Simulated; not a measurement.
Species: Rn10+. Configuration: [Xe] 4f14 5d(3/2: 4, 5/2: 4) (the NIST ground configuration). Calculated with a radial shooting solver on a logarithmic mesh with Libxc functionals: Dirac Kohn-Sham, relativistic LDA (MacDonald-Vosko exchange, VWN5 correlation), spin-unpolarised, spherical densities, finite nucleus; Fermi nuclear charge, rms radius 5.6915 fm.

Normalised radial functions P(r) = r R(r) (large component), r in bohr:

```
   r/bohr * 5s1/2, o 5p3/2, + 5d5/2 (the largest magnitude, 1.29, reaches the edge; | marks zero, & curves that meet)
0.0008769                             & *
 0.001329                             &  *
 0.001999                             &   *
 0.003006                             &    *
 0.004557                             +o   *
 0.006853                             +o   *
  0.01031                             +  o*
  0.01562                             +*  o
  0.02349                         *   |+     o
  0.03533                     *       |  +    o
  0.05355                       *     |   o +
  0.08053                         o   |   *    +
   0.1211                  o          |       +   *
   0.1836                           & *
   0.2761            *    +           |             o
   0.4151                      +     *|      o
   0.6293         o                   |             +            *
   0.9464    o                        |                     * +
    1.423                   o         |     *       +
    2.157                            o*  +
    3.244                             &
```

5s1/2: eigenvalue -348.08 eV, 4 radial nodes at r = 0.0174, 0.0708, 0.183, 0.419 bohr, <r> = 0.762 bohr, 90 % of the charge inside 1.08 bohr. 5p3/2: eigenvalue -264.69 eV, 3 radial nodes at r = 0.0680, 0.193, 0.463 bohr, <r> = 0.875 bohr, 90 % of the charge inside 1.24 bohr. 5d5/2: eigenvalue -186.43 eV, 2 radial nodes at r = 0.174, 0.484 bohr, <r> = 1.01 bohr, 90 % of the charge inside 1.47 bohr.

Run time: the calculation behind this took 0.13 s of wall time on one thread (processor not recorded).
